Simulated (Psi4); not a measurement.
Here is a job for Psi4.
```
memory 2 GB

molecule mol {
-1 1
C    -0.190241    0.130603    1.423309
C    -0.004990    0.116648    0.059086
H    -0.287449    1.056326    1.975773
H    -0.207554   -0.779681    2.011697
C     0.086767    1.204930   -0.780612
H     0.177322    1.091179   -1.855013
H    -0.032235    2.217556   -0.417331
C     0.103564   -1.248710   -0.600348
H     0.366004   -2.021010    0.126191
H    -0.848143   -1.536620   -1.061734
H     0.861453   -1.248571   -1.388200
}

set {
  basis 6-31g**
  reference rks
}

energy('blyp')
print_variables()
```

Problem. Predict the number of basis functions from Psi4 1.11 with BLYP/6-31G**.

Solution. 95

Problem. Give the nuclear repulsion energy at the level BLYP/6-31G**.

Solution. 112.8504 Eh

Problem. Estimate the total energy that BLYP/6-31G** returns for this input.

Solution. -156.4659 Eh

A gas-phase anion may not be bound at this level; its values then depend on the basis.
